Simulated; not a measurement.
Steps of a relaxation of CH₅ClGeS, SMILES `[CH3][GeH]([SH])[Cl]` with RKS PBE-D4/def2-SVP.

```sh
$ dft run in.yaml --threads 2 --pin off --events-out ev --progress --plain --max-ram 22528MiB --backend cpu
```

```yaml
crystal:
  periodic: [false, false, false]
  atoms:
    - {symbol: C, position_ang: [-0.647300, 0.834800, -0.514400]}
    - {symbol: Ge, position_ang: [-0.132000, -0.731600, 0.405800]}
    - {symbol: S, position_ang: [1.725100, -0.314500, 1.489400]}
    - {symbol: Cl, position_ang: [0.278600, -2.302600, -1.034200]}
    - {symbol: H, position_ang: [-0.862900, 1.685500, 0.191800]}
    - {symbol: H, position_ang: [-1.637400, 0.691000, -1.077200]}
    - {symbol: H, position_ang: [0.119400, 1.189800, -1.239400]}
    - {symbol: H, position_ang: [-1.189900, -1.142500, 1.403000]}
    - {symbol: H, position_ang: [2.435000, 0.043800, 0.358100]}
basis:
  gaussian: {orbitals: def2-SVP}
hamiltonian: {xc: pbe, dispersion: d4}
relax: {f_tol: 0.03, max_steps: 200}
```

Positions (Å) and forces (eV/Å) along the path, 7 of 7 steps:

```xyz
9
step=1 energy=-80961.7259 eV
C    -0.647    0.835   -0.514   -1.612    1.538   -1.150
Ge   -0.132   -0.732    0.406    0.295   -0.238   -0.048
S     1.725   -0.315    1.489    0.909    0.148    0.236
Cl    0.279   -2.303   -1.034   -0.100   -0.253   -0.204
H    -0.863    1.685    0.192    0.297   -0.500   -0.123
H    -1.637    0.691   -1.077    1.016   -0.024    0.377
H     0.119    1.190   -1.239   -0.121   -0.160    0.102
H    -1.190   -1.143    1.403   -0.356   -0.389    0.460
H     2.435    0.044    0.358   -0.327   -0.123    0.349
9
step=2 energy=-80961.8535 eV
C    -0.685    0.872   -0.564   -0.491    0.729   -0.278
Ge   -0.090   -0.684    0.408   -0.117   -0.466    0.281
S     1.779   -0.341    1.586    0.079    0.089   -0.424
Cl    0.218   -2.282   -1.055    0.053   -0.025   -0.048
H    -0.853    1.702    0.163    0.070   -0.159   -0.127
H    -1.650    0.692   -1.105    0.379   -0.105    0.222
H     0.067    1.209   -1.306    0.014   -0.085    0.058
H    -1.113   -1.220    1.436   -0.067    0.019    0.029
H     2.414    0.006    0.419    0.081    0.003    0.289
9
step=3 energy=-80961.8805 eV
C    -0.698    0.886   -0.565   -0.054    0.206   -0.027
Ge   -0.116   -0.697    0.412    0.089   -0.146    0.023
S     1.785   -0.342    1.556    0.033    0.024   -0.156
Cl    0.198   -2.292   -1.063   -0.009    0.034    0.011
H    -0.858    1.713    0.156    0.003   -0.028   -0.023
H    -1.644    0.683   -1.102   -0.021   -0.052    0.012
H     0.064    1.200   -1.305    0.041   -0.060    0.033
H    -1.146   -1.236    1.444    0.089    0.071   -0.025
H     2.504    0.039    0.451   -0.170   -0.050    0.152
9
step=4 energy=-80961.8851 eV
C    -0.697    0.889   -0.564   -0.002    0.064   -0.024
Ge   -0.113   -0.701    0.407    0.036   -0.037    0.047
S     1.778   -0.348    1.556    0.033    0.007   -0.105
Cl    0.199   -2.290   -1.074   -0.018    0.030    0.017
H    -0.860    1.716    0.155    0.003   -0.017    0.002
H    -1.640    0.676   -1.103   -0.021   -0.020   -0.009
H     0.073    1.194   -1.298    0.015   -0.024    0.008
H    -1.131   -1.224    1.455    0.019    0.008   -0.025
H     2.479    0.040    0.448   -0.065   -0.012    0.088
9
step=5 energy=-80961.8863 eV
C    -0.692    0.888   -0.564    0.014    0.030   -0.028
Ge   -0.108   -0.706    0.404   -0.021   -0.010    0.067
S     1.788   -0.366    1.546   -0.008   -0.014   -0.013
Cl    0.169   -2.304   -1.069   -0.002    0.009   -0.012
H    -0.876    1.705    0.159   -0.002    0.009    0.020
H    -1.623    0.668   -1.120   -0.027   -0.022   -0.008
H     0.085    1.208   -1.284    0.028   -0.018   -0.005
H    -1.127   -1.213    1.458    0.027    0.003   -0.020
H     2.473    0.073    0.452   -0.011    0.013   -0.001
9
step=6 energy=-80961.8871 eV
C    -0.683    0.889   -0.567   -0.029   -0.048    0.073
Ge   -0.121   -0.709    0.413    0.089   -0.016   -0.046
S     1.787   -0.389    1.539   -0.007    0.016    0.009
Cl    0.158   -2.296   -1.077   -0.026    0.010    0.001
H    -0.846    1.716    0.150   -0.005    0.016   -0.010
H    -1.623    0.674   -1.112    0.001    0.012   -0.010
H     0.098    1.180   -1.294    0.014   -0.016   -0.003
H    -1.121   -1.238    1.471   -0.028    0.023   -0.012
H     2.440    0.127    0.460   -0.009    0.004   -0.002
9
step=7 energy=-80961.8883 eV
C    -0.679    0.884   -0.562    0.009   -0.001    0.001
Ge   -0.115   -0.715    0.411    0.001   -0.004   -0.009
S     1.791   -0.391    1.537    0.002    0.002    0.005
Cl    0.142   -2.301   -1.082   -0.003    0.000   -0.002
H    -0.840    1.714    0.152    0.003    0.003    0.000
H    -1.619    0.672   -1.109    0.000   -0.002   -0.002
H     0.103    1.170   -1.291   -0.006    0.000    0.004
H    -1.126   -1.232    1.464   -0.005   -0.001    0.005
H     2.432    0.152    0.463   -0.002    0.004   -0.002
```

Hardware: 2 threads of an AMD EPYC 7R13 on a shared host. Wall time 14 s, peak host memory 0.22 GiB.
